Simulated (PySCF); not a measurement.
Field gradients from PBE0/pcSseg-1 densities (PySCF, non-relativistic) at GFN2-xTB geometries, isolated species, one conformer each; χzz is the principal value of largest magnitude, with Q(14N) = 0.02044 b, Q(17O) = −0.0256 b. GFN2-xTB bond lengths can be off by several hundredths of an ångström, more for odd bonds, and the gradients follow them. These gradients aren't converged with respect to the basis.

Question: Rank these 14N sites by the size of the quadrupole coupling, smallest first.
A. The pyrrole-type nitrogen of `O=C(CO[SiH3])n1cccc1`
B. The nitrile nitrogen of `C#C[Si@@H]1CCC=C(C#N)C1`
C. The imine nitrogen of `[H]/N=C/C(=C)O[Si@H](C#C)OC`
D. The cyano nitrogen of `C=C(C#CC)/C=C/[SiH2]C#N`
E. The pyrrole-type nitrogen of `C#C[SiH2]n1ccc(C=C)c1`
F. The imine nitrogen of `[H]/N=C\C(=C\C#C)O[SiH2]OC`

Answer: E (2.061 MHz), A (2.546 MHz), B (4.567 MHz), C (4.791 MHz), F (4.998 MHz), D (5.543 MHz).

Question: Rank these 17O sites by the size of the quadrupole coupling, smallest first.
A. O7 (silyl ether oxygen) in `[H]/[N:6]=[CH:5]\[C:4](=[CH:3]\[C:2]#[CH:1])[O:7][SiH2:8][O:9][CH3:10]`
B. The furan-type oxygen of `Cl[SiH2]c1ccco1`
C. The aldehyde oxygen of `CN[SiH2]C#CC#CC=O`
D. O4 (silyl ether oxygen) in `[H]/[N:10]=[CH:9]/[C:7]([O:6][Si@H:3]([C:2]#[CH:1])[O:4][CH3:5])=[CH2:8]`
E. O4 (silyl ether oxygen) in `[O:1]=[C:2]([CH2:3][O:4][SiH3:5])[n:6]1[cH:7][cH:8][cH:9][cH:10]1`

Answer: B (8.656 MHz), A (9.550 MHz), D (10.07 MHz), E (10.76 MHz), C (13.06 MHz).

All sites together:

| nucleus | site | Vzz (au) | η | χzz (MHz) |
| --- | --- | --- | --- | --- |
| 14N | the nitrile nitrogen of C#C[Si@@H]1CCC=C(C#N)C1 | -0.951 | 0.06 | -4.567 |
| 14N | the imine nitrogen of [H]/N=C/C(=C)O[Si@H](C#C)OC | -0.998 | 0.36 | -4.791 |
| 14N | the imine nitrogen of [H]/N=C\C(=C\C#C)O[SiH2]OC | -1.041 | 0.55 | -4.998 |
| 14N | the cyano nitrogen of C=C(C#CC)/C=C/[SiH2]C#N | -1.154 | 0.02 | -5.543 |
| 14N | the pyrrole-type nitrogen of O=C(CO[SiH3])n1cccc1 | -0.530 | 0.13 | -2.546 |
| 14N | the pyrrole-type nitrogen of C#C[SiH2]n1ccc(C=C)c1 | -0.429 | 0.65 | -2.061 |
| 17O | the aldehyde oxygen of CN[SiH2]C#CC#CC=O | -2.171 | 0.52 | 13.06 |
| 17O | O7 (silyl ether oxygen) in [H]/[N:6]=[CH:5]\[C:4](=[CH:3]\[C:2]#[CH:1])[O:7][SiH2:8][O:9][CH3:10] | 1.588 | 0.09 | -9.550 |
| 17O | O4 (silyl ether oxygen) in [O:1]=[C:2]([CH2:3][O:4][SiH3:5])[n:6]1[cH:7][cH:8][cH:9][cH:10]1 | 1.790 | 0.37 | -10.76 |
| 17O | O4 (silyl ether oxygen) in [H]/[N:10]=[CH:9]/[C:7]([O:6][Si@H:3]([C:2]#[CH:1])[O:4][CH3:5])=[CH2:8] | 1.674 | 0.46 | -10.07 |
| 17O | the furan-type oxygen of Cl[SiH2]c1ccco1 | 1.439 | 0.03 | -8.656 |

Run times: 8 timed runs behind this (PBE0/pcSseg-1 NMR shielding; inputs of 12 to 19 atoms) needed 29 s to 1.7 min of wall time each (median 57 s), on one thread of various Arm Neoverse processors (where recorded). Some hosts were shared with other jobs.
